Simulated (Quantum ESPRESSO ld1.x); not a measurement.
Ra LXVII, configuration [Ne] 3s1 3p6 3d4 4d1 (not the ground configuration).

All-electron calculation, scalar-relativistic Kohn-Sham, LDA (Slater exchange, VWN5 correlation), spin-polarised, spherical densities, point nucleus; open shells are filled with parallel spins first. Program: ld1.x of Quantum ESPRESSO 7.5.

Energy parts (hartree):
part                      energy
total                 -20163.364
kinetic                23923.906
electron-nucleus      -46210.592
Hartree                 2358.864
exchange-correlation    -235.542

Orbitals (lengths in bohr, moments of r in powers of bohr; <r^-3> diverges for s and p1/2; r(max) is where P^2 peaks):
orbital  occ.  eigenvalue (hartree)      <r^2>    r(max)  <1/r>  <r^-3>
1s up       1              -4014.65  0.0002959  0.008777  113.7       -
1s down     1              -4014.38  0.0002959  0.008777  113.7       -
2s up       1              -885.175   0.004399   0.05152  26.91       -
2s down     1              -884.013   0.004393   0.05149  26.93       -
2p up       3              -774.913   0.003836   0.04349  22.95   39890
2p down     3              -773.906   0.003828   0.04346  22.97   39970
3s up       1              -337.067    0.02596    0.1418  10.47       -
3s down     0              -335.502    0.02602    0.1419  10.45       -
3p up       3              -305.424    0.02666    0.1422  9.351   10770
3p down     3              -303.887    0.02674    0.1423  9.331   10720
3d up       4              -280.362    0.02125    0.1142  8.722    1270
3d down     0              -278.606    0.02133    0.1143  8.712    1268
4d up       1              -151.129    0.09345    0.2848  4.652   493.5
4d down     0              -150.134    0.09388    0.2853  4.646   493.0

The highest occupied level is 4d up at -4112.4 eV. The configuration is held as typed, so some empty levels lie below it. The density falls to 0.001 e/bohr^3 at r = 0.70 bohr.

Run on one thread of a shared host, so times are rough (Intel(R) Xeon(R) Processor @ 2.60GHz): 0.65 s of CPU time, 1 s wall, 20 iterations on 2137 mesh points.
